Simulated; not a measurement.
HfO2, charge +1, doublet, at a GFN2-xTB geometry (such geometries of metal compounds can be far from the true shape) (the multiplicity is a formal guess) (core potentials on Hf).

Input for the program:
Input:
```yaml
crystal:
  periodic: [false, false, false]
  atoms:
    - {symbol: Hf, position_ang: [0.12803968, -0.10261664, 0.12505521]}
    - {symbol: O, position_ang: [0.52254190, 0.71442946, -1.48036914]}
    - {symbol: O, position_ang: [-1.67489899, 0.20912034, 0.35487227]}
basis:
  gaussian:
    orbitals: def2-SVP
total_charge: 1
correlation: {method: sc_nevpt2, electrons: all, active_space: {window: {electrons: 3, orbitals: 5}}}
magnetization: {spin_polarized: false, initial_magnetization: 1}
```

Task: Estimate the number of basis functions that SC-NEVPT2/def2-SVP, CASSCF(3,5) returns for this input.

Result: 60

Task: Give the total energy at the level SC-NEVPT2/def2-SVP, CASSCF(3,5).

Result: -197.3229 Eh

Task: Roughly what does it cost on one core?

Result: very roughly 15 core-seconds.
